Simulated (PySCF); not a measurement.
C₄H₁₀S, charge -1, doublet, at the geometry of the source list (a state made from the parent by changing its charge; the spin is typed, not shown lowest) (in this run its highest filled SCF level lies above zero, so its values depend strongly on the basis, on diffuse functions most of all); HF/6-31G, C-PCM(toluene) (PySCF).

PySCF was given this input:
```python
from pyscf import gto, scf, solvent

mol = gto.M(
    atom='''
C     0.046000    1.272500   -0.673600
C     0.073900    0.016000    0.186600
C     0.466900   -1.207500   -0.632200
C    -1.266300   -0.200700    0.877000
S     1.320100    0.249800    1.544000
H    -0.711200    1.172600   -1.449600
H    -0.191000    2.143800   -0.066700
H     1.009500    1.437800   -1.152800
H     0.530400   -2.087000    0.004400
H    -0.278900   -1.390500   -1.404200
H     1.431700   -1.059700   -1.114400
H    -1.221300   -1.068900    1.531000
H    -1.529800    0.667400    1.478200
H    -2.045600   -0.362400    0.135000
H     2.365600    0.416800    0.737300
''',
    basis='6-31g',
    charge=-1,
    spin=1,
    verbose=4,
)

mf = scf.UHF(mol)
mf = mf.PCM()
mf.with_solvent.method = 'C-PCM'
mf.with_solvent.eps = 2.3741
mf.kernel()
```

The log (banner, timings and long lists left out):

```
PySCF version 2.14.0

[INPUT] verbose = 4
[INPUT] num. atoms = 15
[INPUT] num. electrons = 51
[INPUT] charge = -1
[INPUT] spin (= nelec alpha-beta = 2S) = 1
[INPUT] symmetry False subgroup None
[INPUT] Mole.unit = angstrom
[INPUT] Symbol           X                Y                Z      unit          X                Y                Z       unit  Magmom
[INPUT]  1 C      0.046000000000   1.272500000000  -0.673600000000 AA    0.086927401730   2.404676493509  -1.272919517507 Bohr   0.0
[INPUT]  2 C      0.073900000000   0.016000000000   0.186600000000 AA    0.139650760605   0.030235617993   0.352622894844 Bohr   0.0
[INPUT]  3 C      0.466900000000  -1.207500000000  -0.632200000000 AA    0.882313127559  -2.281844295412  -1.194684855950 Bohr   0.0
[INPUT]  4 C     -1.266300000000  -0.200700000000   0.877000000000 AA   -2.392960191537  -0.379268033200   1.657289811244 Bohr   0.0
[INPUT]  5 S      1.320100000000   0.249800000000   1.544000000000 AA    2.494627457038   0.472053585916   2.917737136328 Bohr   0.0
[INPUT]  6 H     -0.711200000000   1.172600000000  -1.449600000000 AA   -1.343973219791   2.215892853665  -2.739346990170 Bohr   0.0
[INPUT]  7 H     -0.191000000000   2.143800000000  -0.066700000000 AA   -0.360937689792   4.051194865843  -0.126044732508 Bohr   0.0
[INPUT]  8 H      1.009500000000   1.437800000000  -1.152800000000 AA    1.907678522748   2.717048221900  -2.178476276399 Bohr   0.0
[INPUT]  9 H      0.530400000000  -2.087000000000   0.004400000000 AA    1.002310736469  -3.943858421967   0.008314794948 Bohr   0.0
[INPUT] 10 H     -0.278900000000  -1.390500000000  -1.404200000000 AA   -0.527044616141  -2.627664176208  -2.653553424114 Bohr   0.0
[INPUT] 11 H      1.431700000000  -1.059700000000  -1.114400000000 AA    2.705520892540  -2.002542774202  -2.105910793215 Bohr   0.0
[INPUT] 12 H     -1.221300000000  -1.068900000000   1.531000000000 AA   -2.307922515931  -2.019928254548   2.893170696709 Bohr   0.0
[INPUT] 13 H     -1.529800000000   0.667400000000   1.478200000000 AA   -2.890903025360   1.261203215535   2.793393157332 Bohr   0.0
[INPUT] 14 H     -2.045600000000  -0.362400000000   0.135000000000 AA   -3.865623760410  -0.684836747542   0.255113026816 Bohr   0.0
[INPUT] 15 H      2.365600000000   0.416800000000   0.737300000000 AA    4.470336120271   0.787637848719   1.393295071642 Bohr   0.0

nuclear repulsion = 245.547710910497
number of shells = 47
number of NR pGTOs = 174
number of NR cGTOs = 69
basis = 6-31g
ecp = {}

******** <class 'pyscf.solvent._attach_solvent.PCMUHF'> ********
method = PCMUHF
initial guess = minao
damping factor = 0
level_shift factor = 0
DIIS = <class 'pyscf.scf.diis.CDIIS'>
diis_start_cycle = 1
diis_space = 8
diis_damp = 0
SCF conv_tol = 1e-09
SCF conv_tol_grad = None
SCF max_cycles = 50
direct_scf = True
direct_scf_tol = 1e-13
number electrons alpha = 26  beta = 25
******** <class 'pyscf.solvent.pcm.PCM'> (In testing) ********

WARN: PCM is an experimental feature. It is still in testing.
Features and APIs may be changed in the future.

lebedev_order = 29 (302 grids per sphere)
eps = 2.3741
frozen = False
Set gradient conv threshold to 3.16228e-05
PCM E_diel = -0.000245843548824195
Solvent Energy = -0.000245843548824195
init E= -555.519702001276

PCM E_diel = -0.0612079149787531
Solvent Energy = -0.0612079149787531
cycle= 1 E= -554.551518452327  delta_E= 0.968  |g|= 0.255  |ddm|=  4.5
PCM E_diel = -0.0557641322413084
Solvent Energy = -0.0557641322413084
cycle= 2 E= -554.602520301885  delta_E= -0.051  |g|= 0.0754  |ddm|= 0.668
PCM E_diel = -0.0573191624790377
Solvent Energy = -0.0573191624790377
cycle= 3 E= -554.607660834172  delta_E= -0.00514  |g|= 0.0258  |ddm|= 0.481
PCM E_diel = -0.0573669338899014
Solvent Energy = -0.0573669338899014
cycle= 4 E= -554.608833859328  delta_E= -0.00117  |g|= 0.00965  |ddm|= 0.283
PCM E_diel = -0.0576638962336242
Solvent Energy = -0.0576638962336242
cycle= 5 E= -554.609262189239  delta_E= -0.000428  |g|= 0.0054  |ddm|= 0.268
PCM E_diel = -0.0578633329034031
Solvent Energy = -0.0578633329034031
cycle= 6 E= -554.609413335722  delta_E= -0.000151  |g|= 0.00244  |ddm|= 0.195
PCM E_diel = -0.0579582052865604
Solvent Energy = -0.0579582052865604
cycle= 7 E= -554.609439377692  delta_E= -2.6e-05  |g|= 0.000953  |ddm|= 0.0964
PCM E_diel = -0.057972122309325
Solvent Energy = -0.057972122309325
cycle= 8 E= -554.609442207318  delta_E= -2.83e-06  |g|= 0.000597  |ddm|= 0.0135
PCM E_diel = -0.0579757753006366
Solvent Energy = -0.0579757753006366
cycle= 9 E= -554.609443380759  delta_E= -1.17e-06  |g|= 0.000392  |ddm|= 0.00911
PCM E_diel = -0.0579740439081199
Solvent Energy = -0.0579740439081199
cycle= 10 E= -554.60944452937  delta_E= -1.15e-06  |g|= 0.000326  |ddm|= 0.0127
PCM E_diel = -0.0579687740244881
Solvent Energy = -0.0579687740244881
cycle= 11 E= -554.609445869908  delta_E= -1.34e-06  |g|= 0.000278  |ddm|= 0.0185
PCM E_diel = -0.0579627935723913
Solvent Energy = -0.0579627935723913
cycle= 12 E= -554.609447429871  delta_E= -1.56e-06  |g|= 0.000215  |ddm|= 0.0258
PCM E_diel = -0.0579549381277257
Solvent Energy = -0.0579549381277257
cycle= 13 E= -554.609448888215  delta_E= -1.46e-06  |g|= 0.000141  |ddm|= 0.0348
PCM E_diel = -0.0579487784263133
Solvent Energy = -0.0579487784263133
cycle= 14 E= -554.609449617691  delta_E= -7.29e-07  |g|= 6.06e-05  |ddm|= 0.0337
PCM E_diel = -0.0579463406886753
Solvent Energy = -0.0579463406886753
cycle= 15 E= -554.609449715138  delta_E= -9.74e-08  |g|= 2.15e-05  |ddm|= 0.0136
PCM E_diel = -0.0579458965305364
Solvent Energy = -0.0579458965305364
cycle= 16 E= -554.609449720691  delta_E= -5.55e-09  |g|= 1.01e-05  |ddm|= 0.00276
PCM E_diel = -0.057945603779927
Solvent Energy = -0.057945603779927
cycle= 17 E= -554.609449721548  delta_E= -8.57e-10  |g|= 3.65e-06  |ddm|= 0.00161
PCM E_diel = -0.0579456087893036
Solvent Energy = -0.0579456087893036
Extra cycle  E= -554.609449721562  delta_E= -1.39e-11  |g|= 2.28e-06  |ddm|= 1.94e-05
converged SCF energy = -554.609449721562  <S^2> = 0.76149689  2S+1 = 2.011464
```
